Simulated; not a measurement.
Coupled-cluster diagnostics for Si4C5.

Geometry of the singlet (PBE0-D4/def2-SVP):

Cartesian coordinates in Å:
```
Si -0.450 -2.074 2.912
Si 0.008 2.416 -2.715
Si 0.836 0.529 -1.698
Si 1.108 -2.066 0.831
C 0.730 -0.598 -0.293
C -0.643 1.775 -1.133
C -0.317 -0.084 0.522
C -0.818 1.048 -0.088
C -0.454 -0.945 1.660
```

Correlated methods freeze 25 core orbitals. Another isomer (singlet) lies 0.33 eV lower at PBE0-D4/def2-TZVP; other spin states weren't run for this one.

Q: Estimate the CCSD(T) correlation energy, the shares of MP2 and (T), T1 and the reference's ⟨S²⟩ for: charge 0, singlet, own geometry in def2-SVP; and the rough time on 4 threads of Intel Xeon Platinum 8488C on a shared host.

A: 
```tsv
state	basis	correlation (eV)	MP2 share (%)	(T) share (%)	T1	⟨S²⟩ (pure)	wall time	remarks
charge 0, singlet, own geometry	def2-SVP	-29.210	91.6	6.5	0.024	0.00 (0.00)	16 s	large T1 (0.024), restricted SCF unstable
```
Customary marks for T1 are 0.02 (closed shells), 0.045 (open shells) and about 0.05 (3d metals). T1 exceeds 0.02 in 1 of 1 rows and 0.045 in 0; the higher it lies, the less the single-reference result can be trusted.
